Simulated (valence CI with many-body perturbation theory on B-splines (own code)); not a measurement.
**Mc34+: E2, M1 decay**

Computed by valence CI with perturbative core correlation (CI+MBPT): three valence electrons over a frozen Dirac-Fock core [Xe] 4f14 5d10, a basis of 8 s, 8 p, 9 d, 9 f, 6 g, 3 h, 2 i functions for each j, with the one-electron correlation potential Σ1 (screened to all orders), the two-electron term Σ2, the three-electron term Σ3, Breit, model QED; selected single and double excitations, second order for the rest, scaled by the run's own slope (own B-spline code, finite nucleus).

No measured spectrum was set against this ion. As an estimate, large intervals hold to a few tenths of a per cent, small ones and those within an open d or f shell to about a per cent. The start configuration was taken from a lighter ion of the sequence.

Lines 1 to 50 of 120 in falling wavelength, among levels below 403910 cm⁻¹, chosen from the decays that carry over 1 % of a level's rate. Wavelengths and rates use the calculated energies. Electric multipoles are in the length gauge, E1 and E2 with the static RPA response of the core. Weak lines are less certain than strong ones. Lines between different terms over intervals too small for the method are left out, as are lines whose strength nearly cancels. Where a level lies close to another of its J and parity, the split of strength between their lines is uncertain.

Levels are named by their leading jj configuration (3d3/2^4 stands for four electrons in 3d with j = 3/2), which in mixed levels can hold well under half, so a name can repeat and another be missing. Letters in brackets count levels of one name in rising energy.

```tsv
λ vac (nm)	Upper	Lower	Type	A (s⁻¹)	Branch %
979.1	(5f5/2^2 5f7/2) J=9/2 [b]	(5f5/2^2 5f7/2) J=11/2 [b]	M1	7.16e+00	1.6
796.9	(5f5/2^2 5f7/2) J=7/2 [a]	(5f5/2^2 5f7/2) J=9/2 [a]	M1	2.81e+01	1.2
690.6	(5f5/2^2 5f7/2) J=15/2	(5f5/2^2 5f7/2) J=13/2	M1	2.44e+01	100.0
520.2	(5f5/2^3) J=5/2	(5f5/2^3) J=3/2	M1	4.10e+00	85.7
465.0	(5f5/2^2 5f7/2) J=9/2 [b]	(5f5/2^2 5f7/2) J=7/2 [b]	M1	1.24e+02	27.4
434.8	(5f5/2^2 5f7/2) J=1/2	(5f5/2^2 5f7/2) J=3/2 [a]	M1	8.44e+01	1.3
431.7	(5f5/2^2 5f7/2) J=3/2 [b]	(5f5/2^2 5f7/2) J=3/2 [a]	M1	1.00e+02	3.2
419.9	(5f5/2^2 5f7/2) J=3/2 [b]	(5f5/2^2 5f7/2) J=5/2 [a]	M1	3.65e+01	1.2
400.4	(5f5/2^2 5f7/2) J=11/2 [b]	(5f5/2^2 5f7/2) J=13/2	M1	2.39e+01	4.3
373.6	(5f5/2^2 5f7/2) J=13/2	(5f5/2^2 5f7/2) J=11/2 [a]	M1	2.80e+02	99.3
340.6	(5f5/2 5f7/2^2) J=17/2	(5f5/2 5f7/2^2) J=15/2	M1	1.32e+02	2.2
276.8	(5f5/2^2 5f7/2) J=11/2 [b]	(5f5/2^2 5f7/2) J=9/2 [a]	M1	7.64e+01	13.6
255.9	(5f5/2 5f7/2^2) J=9/2 [c]	(5f5/2 5f7/2^2) J=9/2 [b]	M1	8.95e+01	1.1
241.7	(5f5/2^2 5f7/2) J=7/2 [c]	(5f5/2^2 5f7/2) J=9/2 [b]	M1	8.31e+01	1.6
223.6	(5f5/2 5f7/2^2) J=13/2 [b]	(5f5/2 5f7/2^2) J=13/2 [a]	M1	1.17e+02	1.8
215.8	(5f5/2^2 5f7/2) J=9/2 [b]	(5f5/2^2 5f7/2) J=9/2 [a]	M1	1.32e+02	29.2
209.9	(5f5/2^3) J=5/2	(5f5/2^3) J=9/2	E2	6.78e-01	14.1
196.1	(5f5/2 5f7/2^2) J=7/2 [b]	(5f5/2^2 5f7/2) J=7/2 [c]	M1	1.50e+03	12.6
193.3	(5f5/2^2 5f7/2) J=11/2 [b]	(5f5/2^2 5f7/2) J=11/2 [a]	M1	6.97e+01	12.4
191.9	(5f5/2 5f7/2^2) J=9/2 [c]	(5f5/2 5f7/2^2) J=7/2 [a]	M1	1.45e+02	1.7
182.9	(5f5/2^2 5f7/2) J=7/2 [c]	(5f5/2^2 5f7/2) J=5/2 [b]	M1	8.82e+02	17.3
177.9	(5f5/2^2 5f7/2) J=5/2 [a]	(5f5/2^3) J=5/2	M1	6.22e+02	8.1
175.8	(5f5/2^2 5f7/2) J=3/2 [a]	(5f5/2^3) J=5/2	M1	3.68e+02	5.2
172.9	(5f5/2 5f7/2^2) J=9/2 [c]	(5f5/2 5f7/2^2) J=9/2 [a]	M1	1.71e+02	2.0
170.1	(5f5/2^2 5f7/2) J=7/2 [a]	(5f5/2^3) J=5/2	M1	2.54e+02	10.7
167.2	(5f5/2 5f7/2^2) J=11/2 [a]	(5f5/2^2 5f7/2) J=11/2 [b]	M1	5.60e+02	5.0
165.2	(5f5/2 5f7/2^2) J=9/2 [c]	(5f5/2^2 5f7/2) J=7/2 [c]	M1	5.74e+02	6.7
162.6	(5f5/2 5f7/2^2) J=7/2 [c]	(5f5/2 5f7/2^2) J=7/2 [a]	M1	7.21e+02	3.2
161.4	(5f5/2^2 5f7/2) J=9/2 [b]	(5f5/2^2 5f7/2) J=11/2 [a]	M1	2.02e+01	4.5
159.1	(5f5/2 5f7/2^2) J=9/2 [b]	(5f5/2^2 5f7/2) J=9/2 [b]	M1	2.57e+03	16.0
158.5	(5f5/2 5f7/2^2) J=7/2 [a]	(5f5/2^2 5f7/2) J=5/2 [b]	M1	3.49e+02	2.3
157.1	(5f5/2 5f7/2^2) J=5/2 [c]	(5f5/2 5f7/2^2) J=3/2 [b]	M1	1.85e+03	11.5
155.4	(5f5/2 5f7/2^2) J=13/2 [a]	(5f5/2^2 5f7/2) J=13/2	M1	1.88e+03	8.2
153.7	(5f5/2 5f7/2^2) J=3/2 [a]	(5f5/2^2 5f7/2) J=3/2 [b]	M1	2.86e+02	1.6
152.0	(5f5/2 5f7/2^2) J=3/2 [a]	(5f5/2^2 5f7/2) J=5/2 [b]	M1	1.02e+03	5.7
143.8	(5f5/2 5f7/2^2) J=15/2	(5f5/2^2 5f7/2) J=15/2	M1	4.50e+03	43.7
143.0	(5f5/2 5f7/2^2) J=7/2 [c]	(5f5/2^2 5f7/2) J=7/2 [c]	M1	1.12e+03	5.0
141.4	(5f5/2 5f7/2^2) J=11/2 [b]	(5f5/2^2 5f7/2) J=9/2 [b]	M1	1.92e+03	20.9
140.7	(5f5/2^2 5f7/2) J=7/2 [b]	(5f5/2^3) J=5/2	M1	8.83e+03	98.0
140.2	(5f5/2 5f7/2^2) J=7/2 [a]	(5f5/2^2 5f7/2) J=7/2 [b]	M1	1.54e+03	10.3
133.8	(5f5/2 5f7/2^2) J=5/2 [a]	(5f5/2^2 5f7/2) J=3/2 [b]	M1	1.20e+03	10.5
133.0	(5f5/2^2 5f7/2) J=7/2 [c]	(5f5/2^2 5f7/2) J=7/2 [a]	M1	5.26e+02	10.3
132.6	(5f5/2^2 5f7/2) J=5/2 [a]	(5f5/2^3) J=3/2	M1	7.03e+03	91.8
131.4	(5f5/2^2 5f7/2) J=3/2 [a]	(5f5/2^3) J=3/2	M1	6.70e+03	94.8
129.3	(5f7/2^3) J=9/2	(5f5/2 5f7/2^2) J=9/2 [b]	M1	1.49e+03	6.1
128.6	(5f5/2^2 5f7/2) J=7/2 [c]	(5f5/2^2 5f7/2) J=5/2 [a]	M1	2.57e+03	50.6
128.4	(5f5/2 5f7/2 6s) J=11/2 [a]	(5f5/2^2 6s) J=9/2	M1	1.16e+04	4.8
128.4	(5f5/2 5f7/2^2) J=9/2 [a]	(5f5/2^2 5f7/2) J=7/2 [a]	M1	4.35e+03	22.5
127.7	(5f5/2^2 5f7/2) J=11/2 [a]	(5f5/2^3) J=9/2	M1	1.42e+04	100.0
127.1	(5f7/2^3) J=15/2	(5f5/2 5f7/2^2) J=15/2	M1	6.16e+03	26.1
```

Cost: the run behind this took 2.9 min of wall time on one thread of Intel Xeon at 2.3 GHz. The host was shared with other jobs, which can slow a run.
